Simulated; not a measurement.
Basis-set extrapolation for CH$_{7}$NOSi$_{2}$, SMILES `N[Si]1(O)C[SiH2]1` (PBE0-D4/def2-TZVP geometry, frozen core). Multiplicity 1, RHF reference.

```
                      def2-TZVPP   def2-QZVPP
                 HF  -749.257284  -749.283780
    MP2 correlation    -0.865773    -0.930207
CCSD(T) correlation    -0.945595      not run
```

Energies in hartree. Use E(X) = E(∞) + A·exp(−7.88·√X) for Hartree–Fock and E(X) = E(∞) + B·X^(−2.97) for correlation, with X = 3 and 4, and add CCSD(T) minus MP2 of the smaller set to the MP2 limit.

Task: What is the CCSD(T) energy at the basis-set limit?

Result: HF limit: -749.283780 + (-0.026496) × 0.13774 = -749.28743. MP2 limit: -0.930207 + (-0.064434) × 0.74074 = -0.97794. Higher-order term: -0.945595 − (-0.865773) = -0.07982. Total: -750.34519 hartree, 373.6 kJ/mol below CCSD(T)/def2-TZVPP.

Wall times of runs on this molecule (12 atoms): PBE0-D4/def2-TZVPP single point, 3.6 s; CCSD(T)/def2-TZVPP single point, 2 min. They ran on 4 threads of Intel Xeon Platinum 8259CL. The hosts were shared with other jobs. The program was a development build.
